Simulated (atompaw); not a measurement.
# Building the PAW (atompaw) potential for U (PBE, scalar-relativistic).

atompaw 4.2.0.5 was run on this input:

```
U 92
GGA-PBE scalarrelativistic loggrid 2001 logderivrange -6 5 276
7 7 6 5 0 0
7 0 1
7 1 1
6 2 1
5 3 3
0 0 0
c
c
c
c
c
v
v
c
c
c
c
v
v
c
c
c
v
c
v
3
3.00 2.55 2.60 2.15
n
n
y
1.5
n
y
1.05
n
custom polynom vanderbiltortho besselshape
4 1 vpsmatchnc
1.70
3.00
2.80
3.00
3.00
3.00
3.00
3.00
PWSCFOUT
UPFDX 0.0125d0 UPFXMIN -7.d0 UPFZMESH 92.d0
END
```

Command:

```bash
atompaw < U.input > U.log
```

Resulting log (summary file):

```
Completed calculations for U (AE)

 Exchange-correlation type: GGA, Perdew-Burke-Ernzerhof

 Radial integration grid is logarithmic
 r0 =   7.5405733E-05 h =   6.9373274E-03   n =      2001 rmax =   8.0000000E+01

 Scalar relativistic calculation

 AEatom converged in  35 iterations
   nz     =  92.00
   delta  =       9.615078483950E-15

 All Electron Orbital energies:
  n  l      occupancy      energy
  1  0      2.0000000E+00 -8.5340983E+03
  2  0      2.0000000E+00 -1.5957260E+03
  3  0      2.0000000E+00 -4.0296702E+02
  4  0      2.0000000E+00 -1.0276965E+02
  5  0      2.0000000E+00 -2.2907456E+01
  6  0      2.0000000E+00 -3.6212035E+00
  7  0      1.0000000E+00 -3.7348606E-01
  2  1      6.0000000E+00 -1.3247364E+03
  3  1      6.0000000E+00 -3.2778403E+02
  4  1      6.0000000E+00 -7.8225319E+01
  5  1      6.0000000E+00 -1.5331748E+01
  6  1      6.0000000E+00 -1.8106285E+00
  7  1      1.0000000E+00 -1.3177134E-01
  3  2      1.0000000E+01 -2.6280954E+02
  4  2      1.0000000E+01 -5.3600746E+01
  5  2      1.0000000E+01 -7.3764451E+00
  6  2      1.0000000E+00 -2.4946524E-01
  4  3      1.4000000E+01 -2.7500204E+01
  5  3      3.0000000E+00 -3.4644775E-01

 Total energy
   Total                    :   -55957.89195574248151

 ---
 Completed calculations for U (SC)

 Exchange-correlation type: GGA, Perdew-Burke-Ernzerhof

 Radial integration grid is logarithmic
 r0 =   7.5405733E-05 h =   6.9373274E-03   n =      2001 rmax =   8.0000000E+01

 Scalar relativistic calculation

 SCatom converged in   4 iterations
   nz     =  92.00
   delta  =       3.425212142474E-16

 Valence Electron Orbital energies:
  n  l      occupancy      energy
   6  0      2.0000000E+00 -3.6212035E+00
   7  0      1.0000000E+00 -3.7348606E-01
   6  1      6.0000000E+00 -1.8106285E+00
   7  1      1.0000000E+00 -1.3177134E-01
   6  2      1.0000000E+00 -2.4946524E-01
   5  3      3.0000000E+00 -3.4644775E-01

 Total energy
   Total                    :   -55957.89195575771737
   Valence                  :    -1027.63261598746931

 PAW parameters:
       lmax =            3
         rc =    3.0061092232255393
        irc =         1528
   rc_shape =    2.5627573169350248
    rc_vloc =    2.6166538475056891
    rc_core =    2.1546859844967150
   Vloc: VPS match (norm-conservation) with l= 4;e=   1.0000E+00
   Projector type: polynomial pseudization + Vanderbilt ortho.
   Bessel compensation charge shape zeroed at   2.5628E+00

 Number of basis functions     8
 No.   n  nodes  l      Energy         Cp coeff         Occ
  1    6    5    0   -0.3621204E+01  0.3873739E+00  0.2000000E+01
  2    7    6    0   -0.3734861E+00  0.6050896E+01  0.1000000E+01
  3    6    4    1   -0.1810628E+01  0.2766846E+01  0.6000000E+01
  4    7    5    1   -0.1317713E+00  0.6325075E+02  0.1000000E+01
  5    6    3    2   -0.2494652E+00  0.2448976E+02  0.1000000E+01
  6  999    4    2    0.1500000E+01  0.1706901E+01  0.0000000E+00
  7    5    1    3   -0.3464477E+00  0.8265175E+01  0.3000000E+01
  8  999    2    3    0.1050000E+01 -0.6521682E+01  0.0000000E+00

 Eigenvalues of overlap operator (in the basis of projectors):
    1        4.64733973E-01
    2        5.90001061E-01
    3        1.00989451E+00
    4        3.26858815E+00
    5        4.36729095E+01
    6        8.25349048E+01
    7        6.12134630E+02
    8        1.09118103E+04

 Orbital leakage outside PAW augmentation regions
   orb  is_core?  %out_of_sphere
   1 0    T           0.00
   2 0    T           0.00
   3 0    T           0.00
   4 0    T           0.00
   5 0    T           0.00
   6 0    F           0.53
   7 0    F          76.74
   2 1    T           0.00
   3 1    T           0.00
   4 1    T          -0.00
   5 1    T           0.00
   6 1    F           4.24
   7 1    F          94.84
   3 2    T           0.00
   4 2    T          -0.00
   5 2    T           0.00
   6 2    F          46.05
   4 3    T           0.00
   5 3    F           4.34

 Summary of PAW energies
   Total valence energy     :  -1027.63261512288659
   Smooth energy            :      6.80829414725051
   One center               :  -1034.44090927013713
   Smooth kinetic           :     16.71212198739571
   Vloc energy              :    -18.05765292380321
   Smooth exch-corr         :     -9.48024813686925
   One-center xc            :   -934.10101744885890
```

Note: ghost state, extra bound levels that the all-electron valence spectrum of the same l lacks: s at -28.4 eV. A true bound ghost makes a file unfit for plane-wave use.

The run took about 19 s on one core of a shared server CPU.
